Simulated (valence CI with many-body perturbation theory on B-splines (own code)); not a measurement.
# Which ion has this spectrum?

A relativistic CI+MBPT calculation for an atom or ion with 14 electrons gives these levels (eV):

```
J  Parity       E     g
0    even     0.0      
1    even  1508.9  1.48
2    even  1521.1  1.14
2     odd  1787.6  1.47
1     odd  1819.4  1.03
2     odd  1827.6  0.75
1     odd  1904.0  0.91
1    even  2113.5  0.46
2    even  2125.0  1.09
2     odd  2167.7  1.27
3     odd  2171.4  1.09
3    even  2447.1  1.32
2    even  2468.5  1.03
2    even  3042.5  1.30
```

The energies are calculated, and their last digits are not significant.

(1) Which is it?
A. Cf84+
B. Fm86+
C. Es85+
D. No88+

## Answers

(1) C. Es85+, ground level (3s^2 3p1/2^2) J=0.

Run time: the calculation behind this took 1.8 min of wall time on one thread of Arm Neoverse V1. The host was shared with other jobs, which can slow a run.
